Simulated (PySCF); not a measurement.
The vertical singlet excitations below were computed for one of the candidates. Method: PySCF, TDDFT CAM-B3LYP/def2-SVPD, vertical, gas phase, core orbitals frozen in the response. Geometries: GFN2-xTB, one conformer each.

```csv
state,E (eV),λ (nm),f
S1,6.05,204.9,0.027
S2,6.58,188.4,0.043
S3,6.73,184.2,0.184
S4,6.98,177.7,0.0069
S5,7.27,170.6,0.0028
S6,7.47,165.9,0.015
S7,7.50,165.3,0.0054
S8,7.59,163.4,0.020
```

Question: Which structure fits? All have the formula C4H7FO2Si.
A. `O=C(O)[SiH2]/C=C\CF`
B. `FC1=CO[SiH2]OCC1`
C. `CO[C@@]1(F)[SiH2][C@H]1C=O`

Answer: B. Its S1, at 6.05 eV, is the highest among the candidates; the nearest of the others has S1 at 5.10 eV. S1 is HOMO→LUMO (81%). Löwdin shares by element: HOMO carbon 52% or more, oxygen 20% or more, fluorine 12% (atoms not listed hold the other 16%); LUMO carbon 27% or more, silicon 25% (atoms not listed hold the other 48%). At the same level the other candidates give, for their lowest levels:
- `O=C(O)[SiH2]/C=C\CF`: 5.10 eV (f 0.002); 6.76 eV (f 0.289); 6.85 eV (f 0.001); 7.09 eV (f 0.002); 7.27 eV (f 0.089); T1 4.22 eV; HOMO -9.19, LUMO 0.22 eV
- `CO[C@@]1(F)[SiH2][C@H]1C=O`: 4.21 eV (f 0.002); 5.50 eV (f 0.061); 6.15 eV (f 0.104); 6.47 eV (f 0.122); 6.81 eV (f 0.015); T1 3.66 eV; HOMO -8.58, LUMO -0.23 eV
Triplets come from the Tamm–Dancoff approximation.

Run times: 3 timed runs behind this (TDDFT CAM-B3LYP/def2-SVPD; inputs of 15 atoms) took 65 s to 2 min of wall time each, on one thread of AMD EPYC 7R43 or Arm Neoverse N1. The hosts were shared, so the times are rough.
